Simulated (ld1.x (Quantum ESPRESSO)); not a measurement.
**What one change does to a pseudopotential (astatine (At), TM)**

- Element: astatine (At)
- Generator: ld1.x (Quantum ESPRESSO) 7.5
- Type: norm-conserving Troullier–Martins (Kleinman–Bylander form)
- Functional: LDA (PZ)
- Relativity: scalar-relativistic
- Frozen core: [Xe] 4f14 5d10
- Valence charge: 7
- Reference configuration: 6s1.75 6p5.25
- Partial waves: 6s (bound): rc 1.35 bohr; 6d channel at 0.4 Ry: rc 1.90 bohr; 6p (bound): rc 1.80 bohr
- Local potential: the p channel
- Core correction: none

All-electron outer shells of the reference configuration (LDA (PZ), scalar-relativistic, ld1.x):

```json
{"shell": "5p", "level (eV)": "-117.32", "outermost node (bohr)": "0.46", "outermost maximum (bohr)": "0.81"}
{"shell": "5d", "level (eV)": "-40.12", "outermost node (bohr)": "0.49", "outermost maximum (bohr)": "0.97"}
{"shell": "6s", "level (eV)": "-19.91", "outermost node (bohr)": "0.93", "outermost maximum (bohr)": "1.70"}
{"shell": "6p", "level (eV)": "-7.01", "outermost node (bohr)": "1.07", "outermost maximum (bohr)": "2.16"}
```

Change: wave 6p (bound): rc 1.80 bohr becomes 6p (bound): rc 2.04 bohr.

Cutoffs: the cutoffs (Ry, on a coarse ladder) from which the occupation-weighted sum of valence levels, in a spherical-Bessel basis at the reference potential, stays within 10 and 1 mRy of its value at 400 Ry; they do not see the model core or the augmentation charge, which bear on the density cutoff. Errors are all-electron minus pseudo energies relative to the spin-unpolarised reference configuration.

**Question.** What does the change do?

**Answer.** The potential gets neither clearly harder nor softer (100 Ry and 200 Ry → 100 Ry and 200 Ry); the bound ghosts move from d, s to d; of the 9 tests that both files solve, the error grows in 4 and shrinks in 1 by more than 15 % and 0.3 meV (median size 2.8 → 16.3 meV).

```csv
quantity,base,changed
"cutoff, loose",100 Ry,100 Ry
"cutoff, tight",200 Ry,200 Ry
loose cutoff by channel (10 mRy a level),"s 45 Ry, p 25 Ry","s 45 Ry, p 12 Ry"
bound ghosts,"d, s",d
"error for 6s2 6p5, meV [ΔE -3.21 eV]",+0.9,+1.0
"error for 6s2 6p4, meV [ΔE 7.48 eV]",+1.4,+1.5
"error for 6s2 6p3, meV [ΔE 26.44 eV]",+2.8,+16
"error for 6s2 6p5.3, meV [ΔE -4.94 eV]",+1.3,+2.0
"error for 6s1 6p6, meV [ΔE 9.77 eV]",+7.5,+5.5
"error for 6s2 6p1, meV [ΔE 91.92 eV]",-11,+175
"error for 6s2 6p2, meV [ΔE 54.40 eV]",-0.6,+63
"error for 6s1.75 6p5.25 (spin-polarised), meV [ΔE -0.11 eV]",+37,+37
"error for 6s2 6p5 (spin-polarised), meV [ΔE -3.32 eV]",+22,+23
```

 A true bound ghost makes a file unfit for plane-wave use even where its test errors are small: the radial tests pick states by their node count and pass the ghost by.

Of two timed runs behind this, the shorter took 2 s of wall time and the longer 2.9 s, on one thread (processor not recorded).
